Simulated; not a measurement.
Reactions of C4H11Al, SMILES `C[CH2][AlH][CH2]C`.

Calculated with an electronic-structure code (gas phase, PBE0-D4/def2-TZVP geometries, no zero-point term in ΔE). CBS: MP2 limit from def2 TZ/QZ plus the TZ coupled-cluster correction, frozen cores. This one scheme is used for every species. def2 core potentials past Kr. For Br, I outer-core shells are correlated without core-valence functions, which leaves a few kJ/mol of doubt a bond. Scalar relativity is left out up to krypton. Each species was taken in one conformer, which may not be the lowest.

(1) Order these by ΔE at CCSD(T)/CBS, lowest first. (Estimate.)
A. `C[CH2][AlH][CH2]C` + `Br[SiH2]Br` → `C[CH2][AlH][Br]` + `CC[SiH2]Br`
B. `C[CH2][AlH][CH2]C` + `CCBCC` → `CCB(CC)CC` + `C[CH2][AlH2]`
C. `C[CH2][AlH][CH2]C` + H₂S → `C[CH2][AlH][SH]` + `CC`
D. `C[CH2][AlH][CH2]C` + `CO[Si](N)(F)Cl` → `CN[Si](F)(Cl)OC` + `C[CH2][AlH][CH3]`
E. `C[CH2][AlH][CH2]C` + HBr → `CCBr` + `C[CH2][AlH2]`
F. `C[CH2][AlH][CH2]C` + `CC(=O)I` → `C[CH2][AlH][I]` + `CCC(C)=O`
G. `C[CH2][AlH][CH2]C` + `[NH2][AlH][SiH3]` → `C[CH2][AlH][AlH][SiH3]` + `CCN`

Largest T1 diagnostic: 0.014, for `CC(=O)I`.

## Answers

(1) F (-1.86 eV), C (-1.50 eV), A (-1.05 eV), B (-0.13 eV), D (+0.23 eV), E (+0.34 eV), G (+1.59 eV).

Wall times of runs on species here: PBE0-D4/def2-TZVP vibrational analysis (17 runs), 2.9 s to 6.5 min each. They ran on 2 to 4 threads of various AMD EPYC, Arm Neoverse and Intel Xeon processors (where recorded). Some shared hosts; development build.
